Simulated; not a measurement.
Values are calculated unless marked as measured or tabulated.
Problem. Coulomb parameter of the 6d shell of neutral hassium in the model configuration [Rn] 5f14 6d4 7s2 7p2, as a second difference U = [E(n + 0.25) + E(n - 0.25) - 2 E(n)] / (0.25)^2 with all orbitals relaxed. "Bare": the charge of the atom changes with n. "Screened": the 7p shell takes up the change at fixed total charge, which measures U(6d,6d) + U(7p,7p) - 2 U(6d,7p). Code: a radial shooting solver on a logarithmic mesh with Libxc functionals. Model: scalar-relativistic Kohn-Sham, r2SCAN, spin-unpolarised, spherical densities, finite nucleus; meta-GGA in the generalised Kohn-Sham scheme; Fermi nuclear charge, rms radius 5.97 fm (estimated from 0.836 A^(1/3) + 0.57 fm). Estimate both.

Solution. U(bare) = 8.348 eV, U(screened by 7p) = 1.605 eV, against the Slater integral F0(6d,6d) = 12.898 eV with frozen orbitals. The step up makes a negative ion, whose loosely bound charge lowers the bare value.

Timing: 5 timed runs behind this needed 0.22 to 0.23 s of wall time each (median 0.22 s), on one thread (processor not recorded).
